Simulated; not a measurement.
Species: Am I. Configuration: [Rn] 5f7 7p2 (not the ground configuration). All-electron calculation, Dirac Kohn-Sham, PBE, spin-unpolarised, spherical densities, finite nucleus; open shells fill j = l - 1/2 first; Fermi nuclear charge, rms radius 5.9048 fm. Program: a radial shooting solver on a logarithmic mesh with Libxc functionals.

Unscreened Slater integrals over Kohn-Sham orbitals (eV). Large and small components are both included. Empty in this configuration: 7p3/2.

| integral | value |
|---|---|
| F0(7p1/2,7p1/2) | 4.7455 |
| F0(7p1/2,5f7/2) | 6.1016 |
| G4(7p1/2,5f7/2) | 0.24653 |
| F0(7p1/2,5f5/2) | 6.1169 |
| G2(7p1/2,5f5/2) | 0.26121 |
| F0(7p1/2,6p3/2) | 6.0037 |
| G2(7p1/2,6p3/2) | 0.30253 |
| F0(7p1/2,7p3/2) | 4.3733 |
| G2(7p1/2,7p3/2) | 2.2547 |
| F0(5f7/2,5f7/2) | 18.133 |
| F2(5f7/2,5f7/2) | 8.7080 |
| F4(5f7/2,5f7/2) | 5.5939 |
| F6(5f7/2,5f7/2) | 4.0752 |
| F0(5f7/2,5f5/2) | 18.485 |
| F2(5f7/2,5f5/2) | 8.9018 |
| F4(5f7/2,5f5/2) | 5.7259 |
| G2(5f7/2,5f5/2) | 8.8902 |
| G4(5f7/2,5f5/2) | 5.7201 |
| G6(5f7/2,5f5/2) | 4.1701 |
| F0(5f7/2,6p3/2) | 14.926 |
| F2(5f7/2,6p3/2) | 6.6222 |
| G2(5f7/2,6p3/2) | 4.6210 |
| G4(5f7/2,6p3/2) | 3.3381 |
| F0(5f7/2,7p3/2) | 5.2882 |
| F2(5f7/2,7p3/2) | 0.74176 |
| G2(5f7/2,7p3/2) | 0.19662 |
| G4(5f7/2,7p3/2) | 0.16961 |
| F0(5f5/2,5f5/2) | 18.853 |
| F2(5f5/2,5f5/2) | 9.1135 |
| F4(5f5/2,5f5/2) | 5.8718 |
| F0(5f5/2,6p3/2) | 15.114 |
| F2(5f5/2,6p3/2) | 6.6080 |
| G2(5f5/2,6p3/2) | 4.4720 |
| G4(5f5/2,6p3/2) | 3.2533 |
| F0(5f5/2,7p3/2) | 5.2990 |
| F2(5f5/2,7p3/2) | 0.70546 |
| G2(5f5/2,7p3/2) | 0.17913 |
| G4(5f5/2,7p3/2) | 0.15605 |
| F0(6p3/2,6p3/2) | 13.488 |
| F2(6p3/2,6p3/2) | 7.3478 |
| F0(6p3/2,7p3/2) | 5.2147 |
| F2(6p3/2,7p3/2) | 0.99261 |
| G0(6p3/2,7p3/2) | 0.16020 |
| G2(6p3/2,7p3/2) | 0.21585 |
| F0(7p3/2,7p3/2) | 4.0955 |
| F2(7p3/2,7p3/2) | 2.2305 |

Timing: the run behind this took 0.23 s (wall time) on one thread of Intel Xeon Platinum 8488C. The host was shared, so the time is rough.
